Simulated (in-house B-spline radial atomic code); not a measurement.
Successive ionisation energies of meitnerium; each step leads to the configuration of the next row (after the last: [Kr] 4d10 4f14 5s2 5p1). Dirac energy differences include first-order Breit, QED and recoil terms. NIST's values go from ground level to ground level; the uncertainty of those that are theory runs from under 0.1 % in few-electron ions to several per cent in heavy many-electron ones. Computed with an all-electron radial atomic-structure program (B-spline basis): Dirac-Hartree-Fock, average of the configuration, finite nuclei.

For ions that NIST doesn't list, the configuration is carried over from the isoelectronic series.

```
  ion           configuration  ionisation energy (eV)  tabulated value (eV)  computed minus tabulated (eV)  highest orbital  largest mean radius (bohr)
Mt33+           [Xe] 4f14 5d8                  1126.7                  1112                           14.7            5d5/2                     0.56893
Mt34+           [Xe] 4f14 5d7                  1167.2                  1154                           13.2            5d5/2                     0.56524
Mt35+           [Xe] 4f14 5d6                  1207.9                  1195                           12.9            5d5/2                     0.56161
Mt36+           [Xe] 4f14 5d5                  1249.1                  1234                           15.1            5d5/2                     0.55805
Mt37+           [Xe] 4f14 5d4                  1290.6                  1311                          -20.4            5d5/2                     0.55455
Mt38+           [Xe] 4f14 5d3                  1332.5                  1352                          -19.5            5d5/2                      0.5511
Mt39+           [Xe] 4f14 5d2                  1374.8                  1397                          -22.2            5d5/2                     0.54771
Mt40+           [Xe] 4f14 5d1                  1417.5                  1439                          -21.5            5d5/2                     0.54438
Mt41+               [Xe] 4f14                  1712.7                     -                              -            5p3/2                      0.5159
Mt42+  [Kr] 4d10 4f14 5s2 5p5                  1758.5                     -                              -            5p3/2                     0.51297
Mt43+  [Kr] 4d10 4f14 5s2 5p4                  1804.7                     -                              -            5p3/2                     0.51044
Mt44+  [Kr] 4d10 4f14 5s2 5p3                  1851.2                     -                              -            5p3/2                     0.50794
Mt45+  [Kr] 4d10 4f14 5s2 5p2                  1898.0                     -                              -            5p3/2                     0.50548
```

Where a p, d or f electron is removed, the computed value is a mean over both j, so it misses the tabulated one by a part of the spin-orbit splitting; averaging over terms and missing correlation add to the gap, relatively most at low charge.

Run times: 14 timed runs behind this took 0.67 to 1.9 s of wall time each (median 1 s), on one thread (processor not recorded).
